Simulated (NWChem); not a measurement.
Isomers of C$_{2}$H$_{3}$FN$_{2}$Si, each optimised at B3LYP/6-31G* with NWChem, gas phase unless a solvent is named. Flexible species stand in one conformer each, which need not be the lowest. Pople sets run with spherical d functions. Relative energies count from the lowest isomer at each level and are electronic, without zero-point energy, on those geometries. Shieldings are non-relativistic GIAO values without spin-orbit effects.

A: C(=N/C#N)/[SiH2]F
B: [Si@H]1(F)N=CN=C1
C: C1=N[SiH](N=C1)F
D: F[SiH2]/N=C/C#N

```json
[
 {"quantity": "relative energy, BLYP/def2-TZVP (kcal/mol)", "A": "28.4", "B": "13.6", "C": "0.0", "D": "8.8"},
 {"quantity": "dipole (D), B3LYP/6-31G*", "A": "2.95", "B": "1.73", "C": "2.31", "D": "2.89"},
 {"quantity": "SMD solvation free energy in toluene, B3LYP/6-31G* (kcal/mol)", "A": "-4.7", "B": "-4.4", "C": "-3.6", "D": "-2.8"},
 {"quantity": "29Si shift against tetramethylsilane, B3LYP/6-31G* (ppm)", "A": "-1.3", "B": "11.3", "C": "17.4", "D": "-5.8"}
]
```
